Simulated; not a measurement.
Polarisabilities and homonuclear dispersion coefficients (atomic units). Calculated with a radial shooting solver on a logarithmic mesh with Libxc functionals: non-relativistic Kohn-Sham, LDA (Slater exchange, Perdew-Wang correlation), spin-polarised, spherical densities, point nucleus; open shells are filled with parallel spins first (spin-orbit coupling, left out, can overturn this in heavy ions). Response by self-consistent Sternheimer equations with the Hartree and adiabatic LDA kernel. For heavy and open-shell atoms this level of theory can miss by tens of per cent. "Uncoupled" leaves out the induced potential. Quadrupole and octupole values are given only where no p, d or f shell is open. The Sternheimer factor gamma scales a distant field gradient at the nucleus by 1 - gamma.

| species | configuration | alpha1 (bohr^3) | alpha1, uncoupled | alpha2 (bohr^5) | alpha3 (bohr^7) | C6 | C8 | Sternheimer gamma | recommended alpha1 |
|---|---|---|---|---|---|---|---|---|---|
| At+ | [Hg] 6p4 | 25.90 | 44.55 | - | - | 264.4 | - | - | - |
| Xe | [Xe] | 28.79 | 47.85 | 237.5 | 3971 | 308.0 | 13280 | -159 | 27.32 +/- 0.2 |
| Tb+ | [Xe] 4f9 6s1 | 88.02 | 121.2 | - | - | 770.9 | - | - | - |
| Tl+ | [Hg] | 29.37 | 59.59 | 175.9 | 1997 | 233.8 | 8019 | -38.2 | - |
| Te | [Kr] 4d10 5s2 5p4 | 40.81 | 65.65 | - | - | 451.9 | - | - | 38 +/- 4 |
| Md+ | [Rn] 5f13 7s1 | 100.1 | 135.0 | - | - | 944.8 | - | - | - |
| Fm2+ | [Rn] 5f12 | 8.597 | 17.93 | - | - | 66.98 | - | - | - |
| F | [He] 2s2 2p5 | 4.207 | 4.892 | - | - | 11.36 | - | - | 3.74 +/- 0.08 |
| P | [Ne] 3s2 3p3 | 27.91 | 41.96 | - | - | 208.0 | - | - | 25 +/- 1 |
| Ra | [Rn] 7s2 | 316.6 | 632.8 | 17270 | 368900 | 6804 | 1202000 | 184 | 246 +/- 4 |

Recommended values: Schwerdtfeger and Nagle, table of static dipole polarisabilities (2023 update), measured or computed.

Beside tabulated values, note that relativity, absent from the non-relativistic runs, is large for the heavy elements.

Run times: 10 timed runs behind this took 0.57 to 4.4 s of wall time each (median 3.3 s), on one thread (processor not recorded).
